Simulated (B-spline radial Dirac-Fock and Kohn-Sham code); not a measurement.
**Neutral oganesson: differential elastic cross section for electrons at 75.6 eV**

Model: relativistic (Dirac) partial waves in the static field of the Dirac-Fock atom with Furness-McCarthy exchange, without polarisation or absorption potentials. Program: an atomic code on a B-spline grid. Below a few hundred eV the neglected polarisation potential matters, most of all at small angles.

The run's input, task.json:

```json
{"items": [{
  "Z": 118,
  "q": 0,
  "cfg": [[1, 0, 2], [2, 0, 2], [2, 1, 6], [3, 0, 2], [3, 1, 6], [3, 2, 10], [4, 0, 2], [4, 1, 6], [4, 2, 10], [4, 3, 14], [5, 0, 2], [5, 1, 6], [5, 2, 10], [5, 3, 14], [6, 0, 2], [6, 1, 6], [6, 2, 10], [7, 0, 2], [7, 1, 6]],
  "A": 295,
  "rrms": 6.1352,
  "do": "elastic",
  "energies": [[75.6, 0]],
  "theta": [5, 10, 15, 20, 25, 30, 35, 40, 45, 50, 55, 60, 65, 70, 75, 80, 85, 90, 95, 100, 105, 110, 115, 120, 125, 130, 135, 140, 145, 150, 155, 160, 165, 170, 175]
}]}
```

Run with: `python xray2_run.py task.json out`

| θ (°) | dσ/dΩ (a₀²/sr) | Sherman function |
| --- | --- | --- |
| 5 | 38.2 | -0.009 |
| 10 | 32.2 | -0.014 |
| 15 | 25.6 | -0.010 |
| 20 | 19.6 | 0.008 |
| 25 | 14.0 | 0.040 |
| 30 | 8.52 | 0.094 |
| 35 | 4.12 | 0.207 |
| 40 | 1.64 | 0.469 |
| 45 | 1.17 | 0.535 |
| 50 | 1.98 | 0.249 |
| 55 | 2.96 | 0.132 |
| 60 | 3.27 | 0.095 |
| 65 | 2.69 | 0.085 |
| 70 | 1.59 | 0.083 |
| 75 | 0.584 | 0.030 |
| 80 | 0.156 | -0.617 |
| 85 | 0.402 | -0.469 |
| 90 | 1.04 | -0.236 |
| 95 | 1.62 | -0.165 |
| 100 | 1.80 | -0.148 |
| 105 | 1.52 | -0.169 |
| 110 | 0.975 | -0.255 |
| 115 | 0.497 | -0.480 |
| 120 | 0.314 | -0.692 |
| 125 | 0.438 | -0.401 |
| 130 | 0.676 | -0.166 |
| 135 | 0.775 | -0.051 |
| 140 | 0.615 | 0.038 |
| 145 | 0.317 | 0.174 |
| 150 | 0.216 | 0.212 |
| 155 | 0.689 | 0.004 |
| 160 | 1.94 | -0.027 |
| 165 | 3.82 | -0.024 |
| 170 | 5.88 | -0.017 |
| 175 | 7.48 | -0.008 |

The total elastic cross section is 34.1 a₀², the first transport cross section 15.8 a₀² and the second, weighted with (3/2) sin²θ, 18.6 a₀². The mean deflection is ⟨1 − cos θ⟩ = 0.465, and 21 % of the collisions scatter beyond 90°.

On this grid of angles the cross section has minima near 45°, 80°, 120°, 150°, from interference among the few low partial waves with large phase shifts.

Values without a named source are computed, but for edge energies of neutral atoms, which are taken from tables.
